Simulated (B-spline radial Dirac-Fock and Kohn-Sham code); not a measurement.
## How core holes in Pa³⁺ decay

System: Pa³⁺, [Rn] 5f2.

Level of theory: independent-particle rates on relativistic LDA orbitals of the hole state (multipoles up to L = 3, Coulomb Auger matrix elements, transition energies from Dirac-Fock); an atomic code on a B-spline grid.

Partial widths are in eV. Coster-Kronig decay leaves a hole in the same principal shell; its rates are the weakest part of the model, often 1.5 to 2.5 times too large and more for N holes. Holes without an open Auger channel, or with an unreliable SCF state, are not listed.

| hole | radiative | Auger | Coster-Kronig | total | fluorescence yield | lifetime (fs) |
| --- | --- | --- | --- | --- | --- | --- |
| K | 86.9 | 2.02 | 0 | 89.0 | 0.977 | 0.00740 |
| L1 | 2.32 | 2.23 | 11.7 | 16.2 | 0.143 | 0.0406 |
| L2 | 4.01 | 3.10 | 0.846 | 7.95 | 0.504 | 0.0827 |
| L3 | 3.40 | 4.53 | 0 | 7.93 | 0.428 | 0.0830 |
| M1 | 0.108 | 1.61 | 17.6 | 19.3 | 0.00559 | 0.0341 |
| M2 | 0.118 | 1.72 | 12.8 | 14.7 | 0.00801 | 0.0449 |
| M3 | 0.130 | 2.37 | 8.11 | 10.6 | 0.0123 | 0.0621 |
| M4 | 0.167 | 3.22 | 0.244 | 3.63 | 0.0459 | 0.181 |
| M5 | 0.155 | 3.44 | 0 | 3.59 | 0.0430 | 0.183 |
| N1 | 0.00602 | 0.409 | 13.9 | 14.4 | 0.000419 | 0.0459 |
| N2 | 0.00761 | 0.445 | 12.6 | 13.1 | 0.000582 | 0.0503 |
| N3 | 0.00536 | 0.501 | 7.91 | 8.41 | 0.000637 | 0.0782 |
| N4 | 0.00378 | 0.610 | 5.47 | 6.08 | 0.000622 | 0.108 |
| N5 | 0.00294 | 0.698 | 5.09 | 5.79 | 0.000509 | 0.114 |
| N6 | 0.000106 | 0.187 | 0 | 0.187 | 0.000566 | 3.52 |
| N7 | 9.64e-05 | 0.214 | 0 | 0.214 | 0.000451 | 3.08 |

Values without a named source are computed, but for edge energies of neutral atoms, which are taken from tables.
